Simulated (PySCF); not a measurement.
Choosing a molecule for a target property.

Species are written as SMILES; each is one conformer at its optimised geometry, gas phase, non-relativistic unless stated. Electronic properties by PySCF.

Dipoles, sizes and rotational constants follow the conformer. The torsions of the flexible species, by atom-mapped SMILES:
- `[CH2:1]=[CH:2][CH:3]1[CH2:4][SiH2:5][CH2:6]1`: C1–C2–C3–C4 125°
- `[CH2:1]=[C:2]([CH3:3])[C@@H:4]1[CH2:5][SiH2:6]1`: C1–C2–C4–C5 -156°
- `[CH3:1][C:2]([CH3:3])([CH3:4])[NH:5][CH:6]=[O:7]`: C1–C2–N5–C6 60°, C2–N5–C6–O7 0°
- `[CH3:1][c:2]1[n:3][n:4][n:5]([CH3:6])[c:7]1[CH:8]=[O:9]`: N5–C7–C8–O9 0°
- `[O:1]=[CH:2][c:3]1[cH:4][cH:5][p:6][cH:7][n:8]1`: O1–C2–C3–C4 0°
- `[CH3:1][C@:2]1([CH2:3][F:4])[CH2:5][S:6]1`: C1–C2–C3–F4 -64°
- `[PH2:1][SiH2:2][PH2:3]`: H–P1–Si2–P3 -169°, H–P1–Si2–P3 -76°, H–P3–Si2–P1 169°, H–P3–Si2–P1 76°
- `[CH3:1][Si@@H:2]1[CH:3]=[CH:4][O:5][C@@H:6]1[CH2:7][F:8]`: O5–C6–C7–F8 177°

The conformers of `CN1CCOCC1` aren't listed.

Problem. Wanted: HOMO–LUMO gap below 7.5 eV (CAM-B3LYP/def2-SVPD) and dipole moment above 0.7 D (CAM-B3LYP/def2-SVPD), at GFN2-xTB geometries. Which candidate meets both?
A. `O=CC1=NC=PC=C1`
B. `C=CC1C[SiH2]C1`
C. `C[C@]1(CF)CS1`
D. `Cc1nnn(C)c1C=O`
E. `C=C(C)[C@@H]1C[SiH2]1`
F. `CC(C)(C)NC=O`
G. `Cl/C=C1/CC[C@@H]1Cl`

Solution. A. Computed values:
```csv
species,HOMO–LUMO gap,dipole moment
O=CC1=NC=PC=C1,7.04 eV,2.57 D
Cc1nnn(C)c1C=O,7.97 eV,1.62 D
C=C(C)[C@@H]1C[SiH2]1,8.18 eV,0.89 D
Cl/C=C1/CC[C@@H]1Cl,8.80 eV,3.20 D
C[C@]1(CF)CS1,8.97 eV,0.57 D
C=CC1C[SiH2]C1,9.65 eV,0.31 D
CC(C)(C)NC=O,9.89 eV,3.90 D
```

Problem. Wanted: static isotropic polarisability above 87 au (CAM-B3LYP/def2-SVPD) and lowest triplet excitation (Tamm–Dancoff) below 3.3 eV (TDA CAM-B3LYP/def2-SVPD), at GFN2-xTB geometries. Which candidate meets both?
A. `C=C(C)[C@@H]1C[SiH2]1`
B. `CN1CCOCC1`
C. `C=CC1C[SiH2]C1`
D. `P[SiH2]P`
E. `O=Cc1ccpcn1`

Solution. E. Computed values:
| species | static isotropic polarisability | lowest triplet excitation (Tamm–Dancoff) |
| --- | --- | --- |
| CN1CCOCC1 | 71.8 au | 6.17 eV |
| P[SiH2]P | 82.7 au | 5.68 eV |
| C=CC1C[SiH2]C1 | 85.0 au | 4.50 eV |
| C=C(C)[C@@H]1C[SiH2]1 | 89.2 au | 3.87 eV |
| O=Cc1ccpcn1 | 92.8 au | 2.80 eV |

Problem. Wanted: electronic spatial extent ⟨r²⟩ about the centre of nuclear charge above 1000 bohr² (CAM-B3LYP/def2-SVPD) and lowest singlet excitation above 5.6 eV (TDDFT CAM-B3LYP/def2-SVPD), at GFN2-xTB geometries. Which candidate meets both?
A. `CC(C)(C)NC=O`
B. `C=C(C)[C@@H]1C[SiH2]1`
C. `C[Si@@H]1C=CO[C@@H]1CF`
D. `C[C@]1(CF)CS1`
E. `P[SiH2]P`
F. `Cc1nnn(C)c1C=O`
G. `C1[SiH2]CC1C=C`

Solution. C. Computed values:
```
               species  electronic spatial extent ⟨r²⟩ about the centre of nuclear charge  lowest singlet excitation
              P[SiH2]P                                                          634 bohr²                    6.47 eV
         C[C@]1(CF)CS1                                                          720 bohr²                    4.88 eV
          CC(C)(C)NC=O                                                          797 bohr²                    5.72 eV
 C=C(C)[C@@H]1C[SiH2]1                                                          816 bohr²                    5.51 eV
        C1[SiH2]CC1C=C                                                          849 bohr²                    6.96 eV
        Cc1nnn(C)c1C=O                                                         1127 bohr²                    3.97 eV
C[Si@@H]1C=CO[C@@H]1CF                                                         1142 bohr²                    6.12 eV
```

Problem. Wanted: smallest rotational constant below 1.6 GHz (GFN2-xTB) and HOMO energy above -8.4 eV (CAM-B3LYP/def2-SVPD), at GFN2-xTB geometries. Which candidate meets both?
A. `P[SiH2]P`
B. `C=CC1C[SiH2]C1`
C. `[SiH2]1[C@@H](C1)C(=C)C`
D. `[Si@@H]1(C)C=CO[C@@H]1CF`

Solution. D. Computed values:
```
                 species  smallest rotational constant  HOMO energy
[Si@@H]1(C)C=CO[C@@H]1CF                     1.055 GHz     -8.12 eV
          C=CC1C[SiH2]C1                     1.545 GHz     -8.67 eV
 [SiH2]1[C@@H](C1)C(=C)C                     1.728 GHz     -7.34 eV
                P[SiH2]P                     1.902 GHz     -8.81 eV
```

Run times: 10 timed runs behind this (TDDFT CAM-B3LYP/def2-SVPD; inputs of 9 to 18 atoms) needed 5.5 s to 2.9 min of wall time each (median 58 s), on one thread of various Arm Neoverse processors (where recorded). Some hosts were shared with other jobs.
